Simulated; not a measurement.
C$_{3}$H$_{5}$F$_{3}$O (`OC(F)(CF)CF`) at its PBE0-D4/def2-TZVP geometry, where that method's forces vanish. Total charge 0; spin multiplicity 1.

```xyz
12

O     0.0290    0.5152    1.5281
C     0.1472   -0.1988    0.3651
F     0.9394   -1.3156    0.5836
C    -1.2424   -0.6708   -0.0071
F    -1.2103   -1.3066   -1.2262
C     0.8104    0.6087   -0.7379
F     1.9294    1.2245   -0.2097
H     0.8602    0.9829    1.6755
H    -1.9195    0.1839   -0.0711
H    -1.5927   -1.3700    0.7551
H     1.1175   -0.0395   -1.5581
H     0.1317    1.3860   -1.0974
```

**Question.** What forces (eV/Å) does ωB97M-V/def2-TZVPP give on these atoms? (An estimate is asked.)

**Answer.** The program gave:
```
O1   0.052  0.146  0.191
C2  -0.085  0.023 -0.205
F3   0.105 -0.148  0.030
C4  -0.167  0.111  0.304
F5   0.042 -0.111 -0.242
C6  -0.218 -0.080 -0.268
F7   0.199  0.102  0.122
H8  -0.047 -0.017  0.016
H9   0.065 -0.069  0.007
H10  0.039  0.064 -0.062
H11 -0.034  0.048  0.074
H12  0.049 -0.070  0.033
```

Wall-clock times of runs on this molecule (12 atoms): PBE0-D4/def2-TZVPP single point, 3.2 s; B97M-V/def2-TZVPP single point, 9.5 s; PBE0-D4/def2-TZVP relaxation, 33 s; PBE0-D4/def2-TZVP vibrational analysis, 3.3 min. They ran on 4 threads of Arm Neoverse V2. The hosts were shared, and the program was a development build.
